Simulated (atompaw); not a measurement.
**C: PAW (atompaw) pseudisation with PBEsol, scalar-relativistic reference atom.**

- Element: C (Z = 6)
- Generator: atompaw 4.2.0.5
- Type: PAW
- Functional: PBEsol
- Relativity: scalar-relativistic
- Frozen core: [He]
- Valence charge: 4
- Reference configuration: 2s1.75 2p2.25
- Partial waves: 2s (bound): rc 1.65 bohr; 2s channel at -0.3 Ry: rc 1.65 bohr; 2p (bound): rc 1.65 bohr; 2p channel at 1.95 Ry: rc 1.65 bohr; 3d channel at 0.05 Ry: rc 1.65 bohr; 3d channel at 0.6 Ry: rc 1.65 bohr
- Local potential: bessel scheme, radius 1.35 bohr
- Core correction: smooth core density matched at 1.05 bohr
- Augmentation charge: gaussian compensation charge, radius 1.45 bohr; PAW radius 1.65 bohr; waves and projectors: custom polynom gramschmidtortho

All-electron outer shells of the reference configuration (PBEsol, scalar-relativistic, ld1.x):

| shell | level (eV) | outermost node (bohr) | outermost maximum (bohr) |
| --- | --- | --- | --- |
| 1s | -272.29 | – | 0.18 |
| 2s | -13.77 | 0.38 | 1.22 |
| 2p | -5.35 | – | 1.20 |

Problem. Estimate the cutoffs (Ry, on a coarse ladder) from which the occupation-weighted sum of valence levels, in a spherical-Bessel basis at the reference potential, stays within 10 and 1 mRy of its value at 400 Ry.

Solution. 21 Ry and 25 Ry.

Problem. Does the potential have ghost states?

Solution. No extra level below or beside the all-electron valence levels (s, p, d, f tested).

Problem. Is the overlap operator S = 1 + Σ q|β⟩⟨β| positive definite (Bessel basis up to 400 Ry)?

Solution. Yes: its lowest eigenvalue is 0.50 (s channel).

Problem. Which valence shell sets the plane-wave cutoff?

Solution. 2p: its level needs 25 Ry to come within 1 mRy, against 10 Ry for 2s.

Run time: the atompaw run behind this took 1.8 s (wall time) on one thread (processor not recorded).
